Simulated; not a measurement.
Isolated molecules relaxed with PBE0-D4/def2-TZVP; ΔE leaves out vibrations. CCSD(T)/CBS is the MP2 limit (def2-TZVPP, def2-QZVPP) plus CCSD(T) − MP2 in def2-TZVPP, frozen cores. Functionals use def2-TZVPP. B3LYP here is the variant with VWN-RPA as its local correlation; programs differ in this. HSE06 is defined as in plane-wave codes. def2 core potentials past Kr. For Se, Sn outer-core shells are correlated without core-valence functions, which leaves a few kJ/mol of doubt a bond. Scalar relativity is left out up to krypton. One conformer a species, not always the lowest.

Reaction (formal exchange of groups at the Se–C bond): `CC(N)[SeH]` + `[SH][SnH3]` → `[SH][SnH2][SeH]` + `CCN`

`CC(N)[SeH]`:

Cartesian coordinates in Å:
```
C 0.106 -0.158 -1.067
C 0.196 0.315 0.369
N -1.050 0.688 0.992
Se 0.943 -1.082 1.555
H -0.521 -1.050 -1.141
H -0.340 0.631 -1.683
H 1.088 -0.394 -1.481
H 0.871 1.169 0.443
H -1.754 -0.026 0.846
H -1.396 1.561 0.612
H 1.857 -1.654 0.556
```

`[SH][SnH3]`:

Cartesian coordinates in Å:
```
S 0.983 1.246 0.973
Sn -0.135 -0.558 -0.159
H 0.250 2.199 0.375
H 0.066 -0.382 -1.844
H -1.792 -0.540 0.241
H 0.628 -1.966 0.414
```

`[SH][SnH2][SeH]`:

Cartesian coordinates in Å:
```
S -0.188 -0.835 -2.088
Sn 0.252 0.606 -0.218
Se 0.981 -0.740 1.797
H -1.104 -1.558 -1.421
H 1.534 1.598 -0.733
H -1.153 1.466 0.220
H -0.322 -0.537 2.443
```

`CCN`:

```xyz
10

C    -0.490   -0.227    0.927
C     0.647   -0.044   -0.067
N     0.258    0.391   -1.399
H    -0.120   -0.555    1.903
H    -1.203   -0.977    0.571
H    -1.036    0.709    1.073
H     1.200   -0.983   -0.171
H     1.365    0.683    0.325
H    -0.233    1.276   -1.350
H    -0.387   -0.273   -1.811
```

| level | ΔE (kcal/mol) | difference from CCSD(T)/CBS |
| --- | --- | --- |
| r2SCAN-D4 | -29.3 | 0.5 |
| B97M-V | -27.1 | 2.7 |
| r2SCAN0-D4 | -29.8 | 0.0 |
| HSE06-D4 | -29.4 | 0.4 |
| ωB97X-V | -28.1 | 1.7 |
| B2PLYP | -29.3 | 0.5 |
| PBE | -29.0 | 0.8 |
| B3LYP | -30.0 | -0.2 |
| r2SCAN0 | -29.9 | -0.1 |
| BHLYP | -30.5 | -0.7 |
| CAM-B3LYP | -28.8 | 1.0 |
| HF/def2-SVP | -31.7 | -1.9 |
| CCSD(T)/def2-SVP | -28.8 | 1.0 |
| HF/def2-TZVPP | -31.6 | -1.8 |
| CCSD(T)/def2-TZVPP | -27.1 | 2.7 |
| SCS-MP2/def2-QZVPP | -29.2 | 0.6 |
| CCSD(T)/CBS | -29.8 | 0 |

Largest T1 diagnostic among the species: 0.012.

At CCSD(T), def2-SVP lies +1.0 kcal/mol from the extrapolated value and def2-TZVPP +2.7 kcal/mol. Leaving LDA and LC-ωPBE aside and taking each functional with its dispersion term where it has one, the values, not all of them listed here, spread over 3.4 kcal/mol, from BHLYP-D4 to B97M-V. LDA lies +2.9 kcal/mol from PBE without D4.

CCSD(T)/CBS has its own doubt, a few kJ/mol and more with outer-core shells, so smaller differences from it don't rank the levels.

Wall times of runs on species here (6 to 11 atoms): HSE06-D4/def2-TZVPP single point, 1.1 s on 2 threads; BHLYP-D4/def2-TZVPP single point (4 runs), 1 to 6 s each on 2 to 4 threads; r2SCAN-D4/def2-TZVPP single point (4 runs), 1.6 to 5.5 s each on 2 to 4 threads; wB97X-V/def2-TZVPP single point (4 runs), 2.7 to 9.5 s each on 2 to 4 threads; PBE0-D4/def2-TZVP relaxation (4 runs), 5.5 s to 1.7 min each on 2 to 4 threads; PBE0-D4/def2-TZVP vibrational analysis (4 runs), 25 s to 1.9 min each on 2 to 4 threads. The processor was Arm Neoverse V2 (where recorded). Some hosts were shared with other jobs. The program was a development build.
